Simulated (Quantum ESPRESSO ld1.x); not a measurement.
Values are calculated unless marked as measured or tabulated.
All-electron atom: the californium ion Cf92+ in [He] 2s2 2p2.

Code: ld1.x of Quantum ESPRESSO 7.5. Model: scalar-relativistic Kohn-Sham, revPBE, spin-unpolarised, spherical densities, point nucleus.

Energy parts (hartree):
| part | energy |
|---|---|
| total | -16446.404 |
| kinetic | 22388.951 |
| electron-nucleus | -39213.170 |
| Hartree | 512.680 |
| exchange-correlation | -134.866 |

Orbitals (lengths in bohr, moments of r in powers of bohr):
| orbital | occ. | eigenvalue (hartree) | <r> |
|---|---|---|---|
| 1s | 2 | -5444.76 | 0.01233 |
| 2s | 2 | -1359.79 | 0.05056 |
| 2p | 2 | -1180.39 | 0.04758 |

The highest occupied level is 2p at -32120 eV. The density falls to 0.001 e/bohr^3 at r = 0.22 bohr.

Run on one thread of a shared host, so times are rough (Intel(R) Xeon(R) Processor @ 2.60GHz): 0.61 s of CPU time, 0.64 s wall, 38 iterations on 2149 mesh points.
